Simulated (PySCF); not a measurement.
Ranking problems on computed properties.

Each SMILES stands for a single optimised conformer of the isolated species, non-relativistic unless stated; the electronic structure was computed with PySCF and density fitting.

The conformers computed, where there is a choice (atom-mapped SMILES and torsion angles):
- `[CH3:1][c:2]1[n:3][n:4][c:5]([C:6]([CH3:7])([CH3:8])[CH3:9])[o:10]1`: N4–C5–C6–C7 0°
- `[F:1][SiH2:2][CH2:3][Si@H:4]([PH2:5])/[CH:6]=[CH:7]\[SiH3:8]`: F1–Si2–C3–Si4 -176°, Si2–C3–Si4–P5 174°, C3–Si4–C6–C7 -103°, H–P5–Si4–C3 78°, H–P5–Si4–C3 171°
- `[SiH3:1][O:2][C@@H:3]1[CH2:4][C@@:5]12[CH2:6][C@H:7]2[S:8][SiH3:9]`: Si1–O2–C3–C4 -178°, C6–C7–S8–Si9 164°
- `[CH2:1]=[C:2]=[C:3]([SiH2:4][CH3:5])[Si@@H:6]([Cl:7])[CH2:8][CH3:9]`: C2–C3–Si4–C5 120°, C2–C3–Si6–Cl7 -103°, C3–Si6–C8–C9 62°
- `[CH:1]#[C:2]/[CH:3]=[CH:4]/[C:5](=[S:6])[CH2:7][CH:8]=[CH2:9]`: C3–C4–C5–S6 178°, C4–C5–C7–C8 73°, C5–C7–C8–C9 -127°
- `[CH2:1]=[CH:2][C@H:3]([CH3:4])[C:5]1=[CH:6][SiH2:7][C:8]1=[O:9]`: C1–C2–C3–C4 -122°, C2–C3–C5–C6 -120°
- `[CH2:1]=[CH:2][c:3]1[cH:4][p-:5][c:6]([CH3:7])[cH:8]1`: C1–C2–C3–C4 180°
- `[CH3:1][c:2]1[cH:3][c:4]([S:5][SiH3:6])[cH:7][n:8][n:9]1`: C3–C4–S5–Si6 -178°

The conformers of `C[C@@]1(C[SiH3])C=C(Cl)C[SiH2]1` aren't listed.

(1) Rank by HOMO–LUMO gap, lowest first (PBE0/pcSseg-1 at GFN2-xTB geometries).
A. `C#C/C=C/C(=S)CC=C`
B. `Cc1nnc(C(C)(C)C)o1`
C. `C=C=C([SiH2]C)[Si@@H](Cl)CC`
D. `[SiH3]O[C@@H]1C[C@@]12C[C@H]2S[SiH3]`
E. `[SiH3]C[C@@]1(C)[SiH2]CC(=C1)Cl`
F. `F[SiH2]C[Si@H](P)/C=C\[SiH3]`

(2) By how much do the two ends of that ranking differ?

(3) Rank by smallest rotational constant, lowest first (GFN2-xTB).
A. `C#C[P-]C`
B. `O=C1C=CO[C](F)C1` [radical]
C. `C(#CC)[PH-]`
D. `C=CC1=C[P-]C(C)=C1`
E. `C=C[C@H](C)C1=C[SiH2]C1=O`
F. `F[SiH2]C[Si@H](P)/C=C\[SiH3]`

(4) Give the two extremes of that set in cm⁻¹.

(5) Rank by HOMO energy, highest first (PBE0/pcSseg-1 at GFN2-xTB geometries).
A. `CC1=NN=C(C(C)(C)C)O1`
B. `[SiH3]O[C@@H]1C[C@@]12C[C@H]2S[SiH3]`
C. `C#C/C=C/C(=S)CC=C`
D. `C[C@@]1(C[SiH3])C=C(Cl)C[SiH2]1`

(6) Give the two extremes of that set in hartree.

(7) Rank by dipole moment, lowest first (PBE0/pcSseg-1 at GFN2-xTB geometries).
A. `CC(C)(c1oc(C)nn1)C`
B. `Cc1cc(S[SiH3])cnn1`
C. `C#C/C=C/C(=S)CC=C`
D. `F[SiH2]C[Si@H](P)/C=C\[SiH3]`
E. `[SiH3]O[C@@H]1C[C@@]12C[C@H]2S[SiH3]`
F. `C=C[C@H](C)C1=C[SiH2]C1=O`

(8) By how much do the two ends of that ranking differ?

## Answers

(1) A (3.41 eV), F (6.24 eV), C (6.53 eV), D (6.96 eV), E (7.18 eV), B (7.44 eV).

(2) By 4.03 eV, between `Cc1nnc(C(C)(C)C)o1` and `C#C/C=C/C(=S)CC=C`.

(3) F (0.399 GHz), E (0.833 GHz), D (0.903 GHz), B (1.336 GHz), C (2.192 GHz), A (3.187 GHz).

(4) `F[SiH2]C[Si@H](P)/C=C\[SiH3]`: 0.0133 cm⁻¹; `C#C[P-]C`: 0.1063 cm⁻¹.

(5) C (-6.49 eV), B (-6.69 eV), D (-7.10 eV), A (-7.52 eV).

(6) `Cc1nnc(C(C)(C)C)o1`: -0.276 Eh; `C#C/C=C/C(=S)CC=C`: -0.238 Eh.

(7) E (1.35 D), D (2.01 D), F (2.84 D), C (3.01 D), B (3.35 D), A (3.54 D).

(8) By 2.19 D, between `Cc1nnc(C(C)(C)C)o1` and `[SiH3]O[C@@H]1C[C@@]12C[C@H]2S[SiH3]`.

Run times: 12 timed runs behind this (inputs of 8 to 22 atoms) took 5.7 s to 2.4 min of wall time each (median 73 s), on one thread of various AMD EPYC, Arm Neoverse and Intel Xeon processors (where recorded). Some hosts were shared with other jobs, which can slow a run.
